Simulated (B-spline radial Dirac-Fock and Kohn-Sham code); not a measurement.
## Radiative decay of the M4 hole in Fr³⁺

System: the Fr³⁺ ion in the configuration 1s2 2s2 2p6 3s2 3p6 3d10 4s2 4p6 4d10 4f14 5s2 5p6 5d10 6s2 6p4.

The run's input, task.json:

```json
{"items": [{
  "Z": 87,
  "q": 3,
  "cfg": [[1, 0, 2], [2, 0, 2], [2, 1, 6], [3, 0, 2], [3, 1, 6], [3, 2, 10], [4, 0, 2], [4, 1, 6], [4, 2, 10], [4, 3, 14], [5, 0, 2], [5, 1, 6], [5, 2, 10], [6, 0, 2], [6, 1, 4]],
  "A": 223,
  "rrms": 5.6951,
  "do": ["binding", "quiet", "decay"],
  "holes": ["K", "L1", "L2", "L3", "M1", "M2", "M3", "M4", "M5", "N1", "N2", "N3", "N4", "N5", "N6", "N7"]
}]}
```

Launch: `python xray_run.py task.json out`

Model: one-electron (LDA, Dirac) transition rates at Dirac-Fock energies. Program: a radial B-spline solver.

```
 line  multipole  energy (eV)  rate (s⁻¹)  share (%)
M4-N2         E1       2122.7    7.37e+12       3.95
M4-N3         E1       2290.7    7.09e+11      0.380
M4-N6         E1       2873.4    1.76e+14       94.6
M4-O2         E1       2951.6    1.58e+12      0.846
M4-O3         E1            –    1.52e+11     0.0814
M4-P2         E1       3123.0    1.81e+11     0.0973
```

The listed lines hold 100.0 % of the radiative rate. A dash stands for an energy that rests on an unreliable hole state. The radiative width is 0.123 eV in the length form and 0.124 eV in the velocity form; the two differ because the transition energies are not eigenvalue differences of the potential that gave the orbitals.

Values without a named source are computed, but for edge energies of neutral atoms, which are taken from tables.
